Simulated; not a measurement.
Isolated molecules relaxed with PBE0-D4/def2-TZVP; ΔE leaves out vibrations. CBS: MP2 limit from def2 TZ/QZ plus the TZ coupled-cluster correction, frozen cores. DFT in def2-TZVPP. One conformer a species, not always the lowest.

`C[SiH](C)[AlH][OH]` + `OC(Cl)Cl` → `C[SiH2][AlH][OH]` + `COC(Cl)Cl`  (formal exchange of groups at the Si–C bond)

| level | ΔE (kJ/mol) |
| --- | --- |
| PBE0-D4 | 86.8 |
| CAM-B3LYP | 78.1 |
| CCSD/def2-TZVPP | 81.2 |
| HF/def2-QZVPP | 72.6 |

What does CCSD(T)/CBS give? (An estimate is asked.)

The calculation gave: +85.1 kJ/mol. The listed levels differ from it by 1.7, -7.0, -3.9, -12.5 kJ/mol.

Largest T1 diagnostic among the species: 0.012.

Leaving LDA and LC-ωPBE aside and taking each functional with its dispersion term where it has one, the values, not all of them listed here, spread over 8.4 kJ/mol, from CAM-B3LYP-D4 to r2SCAN0-D4. In def2-TZVPP, CCSD(T) changes the Hartree–Fock value by +8.7 kJ/mol (the triples alone add +0.4 kJ/mol) and MP2 changes it by +14.3 kJ/mol. At CCSD(T), def2-SVP lies −17.4 kJ/mol from the extrapolated value and def2-TZVPP −3.5 kJ/mol.

CCSD(T)/CBS has its own doubt, a few kJ/mol and more with outer-core shells, so smaller differences from it don't rank the levels.

Wall times of runs on species here (6 to 14 atoms): LC-wPBE/def2-TZVPP single point (4 runs), 1.9 to 3 s each; CCSD(T)/def2-TZVPP single point (4 runs), 34 s to 6.2 min each. They ran on 2 to 4 threads of Arm Neoverse V2 or Intel Xeon Platinum 8488C. The hosts were shared, so the times are rough. The program was a development build.
